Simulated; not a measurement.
Reactions of CH8ClNSi2 (`[SiH3]CN[SiH2]Cl`).

Isolated molecules relaxed with PBE0-D4/def2-TZVP; ΔE leaves out vibrations. CCSD(T)/CBS is the MP2 limit (def2-TZVPP, def2-QZVPP) plus CCSD(T) − MP2 in def2-TZVPP, frozen cores. This one scheme is used for every species. DFT in def2-TZVPP. B3LYP here is the variant with VWN-RPA as its local correlation; programs differ in this. For Br outer-core shells are correlated without core-valence functions, which leaves a few kJ/mol of doubt a bond. Scalar relativity is left out up to krypton. One conformer a species, not always the lowest.

| reaction | CCSD(T)/CBS(def2) (eV) |
| --- | --- |
| `[SiH3]CN[SiH2]Cl` + `N#C[Si](F)(Cl)Cl` → `F[SiH2]NC[SiH3]` + `N#C[Si](Cl)(Cl)Cl` | ? |
| `[SiH3]CN[SiH2]Cl` + `F[Si](S)(Cl)Cl` → `F[Si](Cl)(Cl)S[SiH2]Cl` + `NC[SiH3]` | ? |
| `[SiH3]CN[SiH2]Cl` + `[OH][Al]([OH])[OH]` → `[OH][Al]([OH])[O][SiH3]` + `CN[SiH2]Cl` | ? |
| `[SiH3]CN[SiH2]Cl` + `OC(O)=S` → `OC(=S)O[SiH3]` + `CN[SiH2]Cl` | -1.14 |
| `[SiH3]CN[SiH2]Cl` + `[OH][Al]([OH])[Br]` → `[OH][Al]([Br])[O][SiH3]` + `CN[SiH2]Cl` | -1.26 |
| `[SiH3]CN[SiH2]Cl` + HCl → `Cl[SiH2]Cl` + `NC[SiH3]` | -0.30 |
| `[SiH3]CN[SiH2]Cl` + `C=C[SiH](C)O` → `C=C[SiH](C)O[SiH3]` + `CN[SiH2]Cl` | -1.27 |
| `[SiH3]CN[SiH2]Cl` + `O[SiH](F)S` → `O[SiH](F)S[SiH2]Cl` + `NC[SiH3]` | 0.00 |
| `[SiH3]CN[SiH2]Cl` + `OC1[SiH2]S1` → `[SiH3]OC1[SiH2]S1` + `CN[SiH2]Cl` | -0.98 |
| `[SiH3]CN[SiH2]Cl` + `C=C=N` → `C=C=N[SiH2]Cl` + `NC[SiH3]` | -0.03 |

Task: Fill in the missing values. (Best estimate.)

Result: The calculation gave: `[SiH3]CN[SiH2]Cl` + `N#C[Si](F)(Cl)Cl` → `F[SiH2]NC[SiH3]` + `N#C[Si](Cl)(Cl)Cl`: +0.11 eV; `[SiH3]CN[SiH2]Cl` + `F[Si](S)(Cl)Cl` → `F[Si](Cl)(Cl)S[SiH2]Cl` + `NC[SiH3]`: +0.01 eV; `[SiH3]CN[SiH2]Cl` + `[OH][Al]([OH])[OH]` → `[OH][Al]([OH])[O][SiH3]` + `CN[SiH2]Cl`: -1.26 eV.

Largest T1 diagnostic: 0.016, for `OC(O)=S`.

Wall times of runs on species here (2 to 16 atoms): PBE0-D4/def2-TZVPP single point (24 runs), 0.2 to 9 s each on 2 to 4 threads, plus one NVIDIA H100 GPU for 3 of the runs; PBE0-D4/def2-TZVP vibrational analysis (15 runs), 1.5 s to 7.6 min each on 2 to 4 threads, plus one NVIDIA H100 GPU for one of the runs. They ran on various AMD EPYC, Arm Neoverse and Intel Xeon processors (where recorded). Some hosts and some GPUs were shared with other jobs. The program was a development build.
